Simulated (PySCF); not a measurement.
CH7AlO2Si, SMILES [OH][Al]([SiH2]C)[OH].

The structure is a stationary point at PBE0-D3(BJ)/def2-SVP. The structure was generated by enumeration; whether it is a known compound was not checked. The values are those of a single conformer.

Vertical ionisation energy (IE) and electron affinity (EA) in eV. Rows of orbital energies are one-electron estimates. Where ΔSCF, EOM or ADC give a negative EA the extra electron is unbound and the value depends on the basis.

| level | IE | EA |
|---|---|---|
| −ε(HOMO), −ε(LUMO), HF/def2-TZVP (PySCF) | 10.24 | -2.23 |
| −ε(HOMO), −ε(LUMO), PBE/def2-TZVP (PySCF) | 6.58 | 1.30 |
